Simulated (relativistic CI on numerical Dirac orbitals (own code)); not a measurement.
## Rf⁸²⁺: computed level list

Computed by Dirac-Coulomb-Breit CI, separate exchange-only KLI orbitals for each configuration, a model potential for QED, unscaled Slater integrals (own radial code, finite nucleus).

Configurations in the expansion (outside the closed core [Ne]): 3s2.3p6.3d4, 3s2.3p5.3d5, 3s2.3p4.3d6, 3s.3p6.3d5, 3p6.3d6, 3s.3p5.3d6, 3s2.3p6.3d3.4s, 3s2.3p6.3d3.4p, 3s2.3p6.3d3.4d, 3s2.3p5.3d4.4s, 3s2.3p6.3d3.4f, 3s2.3p6.3d2.4s2, 3s2.3p6.3d2.4s.4p, 3s2.3p6.3d2.4s.4d, 3s2.3p6.3d3.5s, 3s.3p6.3d4.4s. Levels of other configurations are missing.

The lowest level is 3s2.3p6.3d4 3P_0, with 62 % of that term; Hund's rules for 3s2.3p6.3d4 give 5D with J = 0, of which the calculation keeps J, while another term leads.

```tsv
No.	Configuration	Term	J	E (Ry)	%	Next component (%)	Lifetime (s)
1	3s2.3p6.3d4	3P	0	0.0000	62	21 5D	
2	3s2.3p6.3d4	5D	1	25.3368	51	49 3P	2.13e-09
3	3s2.3p6.3d4	1G	4	26.4713	28	27 3F	
4	3s2.3p6.3d4	1D	2	27.1593	22	21 3D	2.43e-06
5	3s2.3p6.3d4	3F	3	27.4815	33	20 3G	1.16e-04
6	3s2.3p6.3d4	5D	2	51.5236	63	15 3P	1.34e-09
7	3s2.3p6.3d4	5D	0	51.6702	68	26 1S	1.06e-09
8	3s2.3p6.3d4	3H	4	51.8233	41	30 5D	2.12e-09
9	3s2.3p6.3d4	5D	3	52.1699	46	24 3G	2.15e-09
10	3s2.3p6.3d4	3H	5	52.2988	65	35 3G	4.65e-09
11	3s2.3p6.3d4	1I	6	52.4873	58	42 3H	1.10e-05
12	3s2.3p6.3d4	3D	1	53.2899	48	36 3P	2.52e-09
13	3s2.3p6.3d4	3F	3	53.3339	44	27 3G	3.60e-09
14	3s2.3p6.3d4	3G	4	53.3984	48	44 1G	1.29e-08
15	3s2.3p6.3d4	3F	2	53.7420	34	29 3P	7.63e-09
16	3s2.3p6.3d4	3F	2	55.2571	57	25 3P	2.49e-09
17	3s2.3p6.3d4	3F	4	55.8316	64	31 1G	8.89e-09
18	3s2.3p6.3d4	1D	2	57.5781	57	21 3P	6.40e-08
19	3s2.3p6.3d4	1S	0	59.7892	64	36 3P	1.78e-08
20	3p5.3d5(2D)	3F°	4	61.1637	31	24 5D°	2.04e-11
21	3p5.3d5(2D)	3P°	2	61.8307	24	19 3D°	1.92e-11
22	3p5.3d5(2D)	3D°	3	62.9960	30	16 3F°	1.87e-11
23	3p5.3d5(2F)	3D°	1	66.4071	33	21 3P°	1.45e-13
24	3s2.3p6.3d4	5D	4	78.1424	45	24 3H	1.17e-09
25	3s2.3p6.3d4	5D	3	78.3245	41	37 3F	1.06e-09
26	3s2.3p6.3d4	3H	6	78.8275	58	42 1I	2.62e-09
27	3s2.3p6.3d4	3G	5	78.9073	65	35 3H	2.09e-09
28	3s2.3p6.3d4	3D	1	78.9691	39	31 3P	9.14e-10
29	3s2.3p6.3d4	3F	2	79.9873	45	34 3P	1.45e-09
30	3s2.3p6.3d4	3D	3	80.1456	37	28 1F	1.92e-09
31	3s2.3p6.3d4	1S	0	81.0234	59	36 3P	2.51e-09
32	3s2.3p6.3d4	1G	4	81.8877	58	25 3F	2.35e-09
33	3s2.3p6.3d4	3F	3	82.0214	62	33 1F	2.12e-09
34	3s2.3p6.3d4	3P	1	82.1502	83	13 3D	1.58e-09
35	3s2.3p6.3d4	1D	2	82.3616	47	26 3P	2.35e-09
36	3p5.3d5(6S)	7P°	4	85.8342	29	25 5D°	1.41e-11
37	3p5.3d5(2F)	3F°	3	86.6854	21	19 5P°	1.33e-11
38	3p5.3d5(2H)	3H°	6	86.7662	41	27 5G°	2.39e-11
39	3p5.3d5(4D)	5F°	5	86.8004	29	26 3G°	1.89e-11
40	3p5.3d5(2F)	3F°	2	87.0680	23	18 5P°	3.57e-12
41	3p5.3d5(2H)	3I°	7	87.1226	49	28 5H°	4.25e-11
42	3p5.3d5(4P)	3P°	1	87.4028	28	26 5P°	1.51e-11
43	3p5.3d5(2F)	3F°	4	87.5105	34	19 1G°	1.58e-11
44	3s2.3p5.3d5	3F°	3	87.6784	21	20 5D°	4.94e-12
45	3p5.3d5(2G)	3H°	6	88.4561	45	22 1I°	4.06e-11
```

Energies count from the lowest computed level; ° marks odd parity; lifetimes are radiative, by E1, M1, E2, M2 decay to levels of this space only; some are left blank where a channel outside the calculation adds to the decay or the decay crosses a small, uncertain gap. Percentages are summed over parent terms; the parents shown are those of the largest component, closed shells are left out there.

The mean weight of the leading LS term, summed over parents, in these 45 levels is 45 %, and that of the leading jj configuration (from the same eigenvectors) 100 %, so jj coupling describes them better and the LS labels are nominal.

At this charge energies of transitions that change n are usually good to better than 1 %, and those within a shell (Δn = 0) to a few per cent.

LS names give the leading component of a level, which can be under half, so a name can repeat, a term be missing and a line seem to break the LS rules.

Timing: the calculation behind this took 0.97 s of wall time on one thread (processor not recorded).
